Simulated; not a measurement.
Intended: C5H12O3Si, charge +1, doublet, geometry from GFN2-xTB (a state made from the parent by changing its charge; the spin is typed, not shown lowest), PBE/STO-3G run with an electronic-structure code.

Here is a job for the program.
Input:
```yaml
crystal:
  atoms:
    - {symbol: C, position_ang: [1.17243208, -1.76118818, -1.72971692]}
    - {symbol: C, position_ang: [0.06369634, -1.14388588, -1.44672516]}
    - {symbol: Si, position_ang: [-0.11723881, 0.10521778, 0.09062006]}
    - {symbol: O, position_ang: [0.21331300, 1.52812930, -0.55198392]}
    - {symbol: C, position_ang: [1.36197506, 2.27633648, -0.86051275]}
    - {symbol: O, position_ang: [0.96347863, -0.39157216, 1.15337351]}
    - {symbol: C, position_ang: [1.01296421, -1.34726833, 2.18462100]}
    - {symbol: O, position_ang: [-1.62424501, -0.05392830, 0.57938221]}
    - {symbol: C, position_ang: [-2.88611300, 0.44334664, 0.20731183]}
    - {symbol: H, position_ang: [2.08688659, -1.67179727, -1.16309317]}
    - {symbol: H, position_ang: [1.23774991, -2.42869964, -2.58404306]}
    - {symbol: H, position_ang: [-0.86136765, -1.20798357, -1.99724292]}
    - {symbol: H, position_ang: [1.06053358, 3.32596316, -0.87447715]}
    - {symbol: H, position_ang: [2.14332785, 2.12650350, -0.11745832]}
    - {symbol: H, position_ang: [1.72700641, 2.00352196, -1.85256922]}
    - {symbol: H, position_ang: [0.07332128, -1.38469530, 2.73257150]}
    - {symbol: H, position_ang: [1.82149315, -1.04763687, 2.85432130]}
    - {symbol: H, position_ang: [1.24244866, -2.33098606, 1.77057173]}
    - {symbol: H, position_ang: [-2.81232268, 1.45393634, -0.19047783]}
    - {symbol: H, position_ang: [-3.50520078, 0.44402044, 1.10675893]}
    - {symbol: H, position_ang: [-3.34263430, -0.22027033, -0.52958536]}
basis:
  gaussian:
    orbitals: STO-3G
hamiltonian:
  xc: pbe
total_charge: 1
magnetization: {spin_polarized: true, initial_magnetization: 1}
```

What the program printed (banner, timings and long lists left out):

```
Error: YAML parse error: error: line 2 column 3: crystal: missing field `lattice` (a structure is typed as `lattice` and `atoms`, a molecule's as `atoms` in Å alone, or read from a run's directory, `checkpoint`)
 --> <input>:2:3
  |
1 | crystal:
2 |   atoms:
  |   ^ crystal: missing field `lattice` (a structure is typed as `lattice` and `atoms`, a molecule's as `atoms` in Å alone, or read from a run's directory, `checkpoint`)
3 |     - {symbol: C, position_ang: [1.17243208, -1.76118818, -1.729716…
4 |     - {symbol: C, position_ang: [0.06369634, -1.14388588, -1.446725…
  |
```

Task: Diagnose this run.

Result: periodic was left out. The program stops before any SCF cycle: `Error: YAML parse error: error: line 2 column 3: crystal: missing field 'lattice' (a structure is typed as 'lattice' and 'atoms', a molecule's as 'atoms' in Å alone, or read from a run's directory, 'checkpoint')`. Mend: periodic: [false, false, false].
```diff
 crystal:
+  periodic: [false, false, false]
   atoms:
```
The mended run converges to -703.15895 Eh.
